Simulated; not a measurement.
Problem. Neutral protactinium: order these configurations by energy. Calculated with a radial shooting solver on a logarithmic mesh with Libxc functionals: non-relativistic Kohn-Sham, PBE, spin-polarised, spherical densities, point nucleus. Open shells are filled with parallel spins first. [Rn] 5f2 6d1 7s1 7p1; [Rn] 5f2 6d1 7s2; [Rn] 5f2 6d2 7s1; [Rn] 5f2 7s2 7p1; [Rn] 5f3 6d1 7p1; [Rn] 5f3 6d1 7s1; [Rn] 5f3 6d2; [Rn] 5f3 7s1 7p1; [Rn] 5f3 7s2; [Rn] 5f4 6d1; [Rn] 5f4 7s1.

Solution. From the lowest, in eV above it: [Rn] 5f4 7s1 0.000; [Rn] 5f3 6d1 7s1 0.782; [Rn] 5f3 7s2 0.862; [Rn] 5f4 6d1 1.200; [Rn] 5f3 6d2 1.562; [Rn] 5f3 7s1 7p1 2.173; [Rn] 5f3 6d1 7p1 2.467; [Rn] 5f2 6d2 7s1 3.685; [Rn] 5f2 6d1 7s2 4.653; [Rn] 5f2 6d1 7s1 7p1 5.975; [Rn] 5f2 7s2 7p1 7.678.

Cost: 11 timed runs behind this took 0.2 to 2.5 s of wall time each (median 0.21 s), on one thread (processor not recorded).
